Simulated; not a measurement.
Valence configurations of neutral radium (all share [Rn]). Method: Dirac Kohn-Sham, BLYP, spin-unpolarised, spherical densities, finite nucleus; open shells fill j = l - 1/2 first; Fermi nuclear charge, rms radius 5.7211 fm; computed with a radial shooting solver on a logarithmic mesh with Libxc functionals. Order these by energy: 7p2; 7s1.5 7p0.5; 6d0.5 7s1.5; 7s1 7p1; 5f2; 6d1 7s1; 5f1.5 7p0.5; 7s2; 6d2.

Answer. From the lowest, in eV above it: 7s2 0.000; 6d0.5 7s1.5 0.929; 7s1.5 7p0.5 1.008; 6d1 7s1 1.873; 7s1 7p1 2.051; 6d2 3.795; 7p2 4.237; 5f1.5 7p0.5 8.288; 5f2 9.722. NIST lists [Rn] 7s2 as the ground configuration; this level of theory agrees among the configurations tried. The energies are those of spherical spin-averaged densities, not of single terms. No valid solution was reached for [Rn] 5f1 7s1.

Run times: 10 timed runs behind this (1 unconverged or failed) lasted 0.19 to 1.9 s of wall time each (median 0.21 s), on one thread (processor not recorded).
